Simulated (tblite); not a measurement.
C6H15OP.
Geometry (GFN2-xTB, Å), atoms numbered from 1 in this order:
```xyz
23
C6H15OP angstrom
C      3.0062   -0.2792   -0.9453
C      2.5354   -0.6370    0.4541
P      0.9289    0.1113    0.9254
O      0.5193   -0.2051    2.2961
C     -0.2855   -0.3737   -0.3583
C     -1.7008   -0.0333    0.1021
C     -1.8364    1.4715    0.3006
C     -2.7300   -0.5525   -0.8985
H      2.3695   -0.7358   -1.6991
H      2.9869    0.7994   -1.0863
H      4.0249   -0.6268   -1.1043
H      3.2493   -0.2929    1.2090
H      2.4303   -1.7189    0.5813
H      1.1654    1.4697    0.6980
H     -0.0522    0.1157   -1.3046
H     -0.1825   -1.4565   -0.4892
H     -1.8600   -0.5225    1.0695
H     -1.1486    1.8028    1.0782
H     -1.6117    2.0052   -0.6217
H     -2.8475    1.7268    0.6086
H     -2.6410   -1.6297   -1.0220
H     -3.7375   -0.3304   -0.5550
H     -2.5872   -0.0813   -1.8696
```

Computed with GFN2-xTB (tblite): harmonic, unscaled wavenumbers at the GFN2-xTB geometry, gas phase. Errors from tens to a few hundred cm⁻¹ against measured bands are possible. Modes of hydrogen on phosphorus can be 10 to 20 % off. One conformer, not necessarily the lowest.

Harmonic wavenumbers (cm⁻¹): 61.4, 71.8, 89.6, 122.4, 168.6, 187.4, 216.5, 248.0, 288.3, 299.5, 357.2, 365.5, 407.3, 436.6, 669.8, 714.5, 766.9, 791.2, 882.1, 889.5, 942.1, 951.3, 982.3, 986.2, 999.3, 1009.9, 1042.0, 1085.7, 1132.2, 1181.2, 1203.7, 1207.9, 1219.7, 1248.8, 1285.7, 1322.4, 1330.9, 1404.7, 1408.9, 1418.5, 1427.4, 1439.9, 1488.0, 1496.3, 1497.0, 1500.7, 1502.7, 1506.2, 2258.4, 2920.9, 2934.2, 2938.9, 2946.6, 2972.7, 3009.9, 3016.6, 3023.5, 3028.1, 3031.5, 3032.6, 3039.0, 3042.5, 3043.0.

A = 2662, B = 952.2, C = 816.5 MHz; mass 134.086 u (most abundant isotopes); point group C1, symmetry number 1.

Question: What is the zero-point energy?

Answer: Half the sum of the wavenumbers: 43747 cm⁻¹ = 125.08 kcal/mol.

Question: Give the ideal-gas entropy at 200 K and 1 bar in the rigid-rotor, harmonic-oscillator model (classical rotation).

Answer: Translation 38.63, rotation 28.24, vibration 21.84: S = 88.7 cal/(mol K).

Question: And Cp and H(200 K) − H(0)?

Answer: Cp = 31.65 cal/(mol K), of which vibrations give 23.70 (their classical limit is 63 R = 125.2); H(200 K) − H(0) = 4.04 kcal/mol without the zero-point energy, 2.45 from vibrations.

Question: Blend soft modes into free rotors: weight 1/[1 + (100 cm⁻¹/ν̃)⁴] for the oscillator and the rest for a rotor with moment μB/(μ + B), μ = h/(8π²ν), B = 10⁻⁴⁴ kg m². What vibrational entropy results?

Answer: 20.71 cal/(mol K) in place of 21.84, which changes −T·S at 200 K by +0.23 kcal/mol.

Question: What must be added to the electronic energy to get the Gibbs energy at 200 K and 1 bar?

Answer: ZPE + [H(200 K) − H(0)] − T·S = 125.08 + 4.04 − 17.74 = 111.38 kcal/mol.

Hindered rotation and anharmonicity are outside this model. Other conformers, if any are populated, would add a mixing term that is left out. The structure is chiral; the term R ln 2 for an equal mix with its mirror image is left out.
